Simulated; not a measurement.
Spin states of [WF5]+ ([F][W+]([F])([F])([F])[F]). Each multiplicity (1, 3) was relaxed separately from this start (or a copy with other small noise):

```xyz
6

W      0.0030     0.0085    -0.0022
F      1.1767    -0.7176     1.1469
F     -1.1558     0.7499    -1.1249
F      0.1258     1.5880     0.8296
F      1.0862    -0.4031    -1.3602
F     -1.2358    -1.2257     0.5107
```

Charge 1. Energies are electronic, without zero-point terms. Only these multiplicities were tried. The multiplicity alone is fixed; the spatial state is the one that the search reached.

### Question
Which multiplicity is lowest with PBE0/def2-TZVP with def2 ECPs (unrestricted), and by how much?

### Answer
Singlet < triplet. The singlet lies lowest; the triplet follows 97.5 kcal/mol above it.

| state | ΔE (kcal/mol) | <S²> | point group | bonding | Hessian |
|---|---|---|---|---|---|
| singlet | 0.0 | 0.00 | D3h | same bonds, trigonal bipyramidal | minimum |
| triplet | 97.5 | 2.01 | Cs | same bonds, five-coordinate with largest angles of 177° and 134° | minimum |

- singlet: distances W1–F2 1.804 Å, W1–F3 1.804 Å, W1–F4 1.778 Å, W1–F5 1.777 Å, W1–F6 1.777 Å; angles at W1 90, 90, 90, 90, 90, 90, 120, 120, 120, 180°.
- triplet: distances W1–F2 2.187 Å, W1–F3 1.798 Å, W1–F4 1.788 Å, W1–F5 1.845 Å, W1–F6 1.788 Å; angles at W1 61, 85, 85, 96, 96, 107, 107, 116, 134, 177°.

Spin–orbit coupling is left out, which matters for heavy atoms.
